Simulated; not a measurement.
Coupled-cluster diagnostics for GaMe2(k2-BH4) (C₂H₁₀BGa).

Geometry of the singlet (r2SCAN-D4/def2-SVP):

Cartesian coordinates in Å:
```
Ga -0.024 0.232 -0.061
C 0.633 0.656 -1.852
H -0.122 1.215 -2.428
H 0.894 -0.259 -2.404
H 1.532 1.291 -1.789
C -0.786 1.356 1.344
H -1.116 0.749 2.200
H -1.648 1.928 0.965
H -0.041 2.085 1.701
B 0.140 -1.910 0.480
H 0.600 -2.695 -0.318
H -0.230 -2.284 1.569
H -0.875 -1.354 -0.088
H 1.042 -1.011 0.681
```

Correlated methods freeze 12 core orbitals; core or outer-core shells of Ga are correlated, in sets that lack core-valence functions.

Q: Estimate the CCSD(T) correlation energy, the shares of MP2 and (T), T1 and the reference's ⟨S²⟩ for: charge 0, singlet, own geometry in def2-TZVP; and the rough time on 2 threads of AMD EPYC 7R13 on a shared host and a share (18 GiB) of an NVIDIA H100 80GB HBM3.

A: 
```
                          state      basis  correlation (eV)  MP2 share (%)  (T) share (%)     T1  ⟨S²⟩ (pure)  wall time
charge 0, singlet, own geometry  def2-TZVP           -21.669           89.9            3.6  0.012  0.00 (0.00)      8.5 s
```
Customary marks for T1 are 0.02 (closed shells), 0.045 (open shells) and about 0.05 (3d metals). T1 stays under 0.02 throughout.
